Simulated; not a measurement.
```yaml
crystal:
  periodic: [false, false, false]
  atoms:
    - {symbol: Sr, position_ang: [0.635232, 0.412381, -1.029961]}
    - {symbol: O, position_ang: [-0.037585, 0.334479, 0.973315]}
    - {symbol: O, position_ang: [-0.577667, -0.756063, 0.083789]}
basis:
  gaussian: {orbitals: def2-SVPD}
hamiltonian: {xc: {name: BLYP}, dispersion: d3bj}
relax: {f_tol: 0.0001, max_steps: 3}
```

```sh
$ dft run in.yaml --threads 4 --pin off --events-out ev --progress --plain --max-ram 3916MiB
```

Output, abridged:

```
Functional definition: BLYP
666 factors; their error is unknown
mean field evaluation 1: about -4911.5023 eV, gradient 7.2e1 eV
mean field evaluation 2: about -4428.2885 eV, gradient 2.8e2 eV
mean field evaluation 4: about -4895.0364 eV, gradient 8.7e1 eV
mean field evaluation 8: about -4923.5232 eV, gradient 3.0e-1 eV
mean field evaluation 16: about -4923.5010 eV, gradient 1.3e-4 eV
mean field evaluation 32: about -4923.0383 eV, gradient 8.6e0 eV
mean field -4923.50099519 eV, -180.9353243043 hartree, gradient 3.8e-5 eV, S^2 0.000000; 4 other end points of the search recorded, 0 dependent functions left out
reference -4923.50135720 eV, -180.9353376080 hartree; 13, 13 occupied and 59, 59 virtual orbitals, 666 factors
relax step   1: F+E_penalty+E_count = -4923.57587807 eV  Δ(F+E_penalty+E_count) = +0.000e0 eV  max|allowed force component| = 1.996e0 eV/Å  Δτ_max = 0.0000 Å  (158 SCF iters, accepted)
666 factors; their error is unknown
mean field -4923.67040794 eV, -180.9415501081 hartree, gradient 1.5e-5 eV, S^2 0.000000; 0 other end points of the search recorded, 0 dependent functions left out
reference -4923.67074890 eV, -180.9415626381 hartree; 13, 13 occupied and 59, 59 virtual orbitals, 666 factors
relax step   2: F+E_penalty+E_count = -4923.74524050 eV  Δ(F+E_penalty+E_count) = -1.694e-1 eV  max|allowed force component| = 4.127e-1 eV/Å  Δτ_max = 0.0657 Å  (38 SCF iters, accepted)
666 factors; their error is unknown
mean field evaluation 64: about -4923.6770 eV, gradient 5.0e-5 eV
mean field -4923.67696957 eV, -180.9417912434 hartree, gradient 9.8e-6 eV, S^2 0.000000; 0 other end points of the search recorded, 0 dependent functions left out
reference -4923.67731321 eV, -180.9418038721 hartree; 13, 13 occupied and 59, 59 virtual orbitals, 666 factors
relax step   3: F+E_penalty+E_count = -4923.75203488 eV  Δ(F+E_penalty+E_count) = -6.794e-3 eV  max|allowed force component| = 1.114e-1 eV/Å  Δτ_max = 0.0140 Å  (35 SCF iters, accepted)
Error: geometry relaxation did not converge after 3 steps: max|allowed force component| = 1.11e-1 eV/Å (threshold 1.0e-4). Raise `relax.max_steps` over both its present limit and 3, loosen `relax.f_tol`, or start from a geometry closer to equilibrium. Where this run's directory can be resumed (`checkpoint.write`), a resume goes on for up to `relax.max_steps` more
```

What is wrong with this run?

The relaxation is allowed too few steps for its threshold. The SCF steps converged, but the relaxation ran out of steps.

Run time: the run behind this (3 atoms in its input) lasted 3 s of wall time on 4 threads of Arm Neoverse V1. The host was shared with other jobs. The program was a development build.
